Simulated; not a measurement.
Reactions of `[SiH3]SCC=S`.

Program: an electronic-structure code. Geometries: PBE0-D4/def2-TZVP. ΔE: electronic, gas phase. CBS: MP2 limit from def2 TZ/QZ plus the TZ coupled-cluster correction, frozen cores. This one scheme is used for every species, atoms too. DFT in def2-TZVPP. No spin–orbit coupling; open shells (•) take unrestricted orbitals. Spin–orbit coupling would lower the free atoms: a little for C, S, Si. Bonds to Se are less sure, by a few kJ/mol each and by 10 to 20 or more in all where they break to atoms, as the def2 sets lack core-valence functions. Scalar relativity is left out up to krypton. Each species was taken in one conformer, which may not be the lowest. Close contacts that the SMILES don't draw, and that count in the energies: S···Si 2.68 Å in `C[SiH]1CSS1`.

```json
{"reaction": "`[SiH3]SCC=S` → `CS[Si]SC`", "HF/CBS(def2) (eV)": "-0.59", "ωB97M-V (eV)": "-0.90", "B2PLYP (eV)": "-0.79", "PBE0-D4 (eV)": "-0.94"}
{"reaction": "`[SiH3]SCC=S` → `C[SiH]1CSS1`", "HF/CBS(def2) (eV)": "-1.11", "ωB97M-V (eV)": "-1.37", "B2PLYP (eV)": "-1.19", "PBE0-D4 (eV)": "-1.43"}
{"reaction": "`[SiH3]SCC=S` + `C[SeH]` → `C[Se]CC=S` + `[SiH3]S`", "HF/CBS(def2) (eV)": "-0.20", "ωB97M-V (eV)": "-0.21", "B2PLYP (eV)": "-0.25", "PBE0-D4 (eV)": "-0.22"}
{"reaction": "`[SiH3]SCC=S` → 2 C• + 6 H• + 2 S• + Si•", "HF/CBS(def2) (eV)": "28.30", "ωB97M-V (eV)": "39.52", "B2PLYP (eV)": "38.73", "PBE0-D4 (eV)": "39.45"}
```

(1) Give the CCSD(T)/CBS values in the same order. (Estimate.)

Largest T1 diagnostic: 0.015, for `[SiH3]SCC=S`.

## Answers

(1) The program gave: -0.80, -1.28, -0.23, 39.33 eV.

Wall-clock times of runs on species here (6 to 11 atoms): PBE0-D4/def2-TZVPP single point (6 runs), 1.5 to 4.8 s each; wB97M-V/def2-TZVPP single point (6 runs), 6.5 to 18 s each; PBE0-D4/def2-TZVP relaxation (6 runs), 7.5 to 55 s each; CCSD(T)/def2-TZVPP single point (6 runs), 8 s to 5.9 min each. They ran on 2 to 4 threads of Arm Neoverse V1 (where recorded). Some hosts were shared with other jobs. The program was a development build.
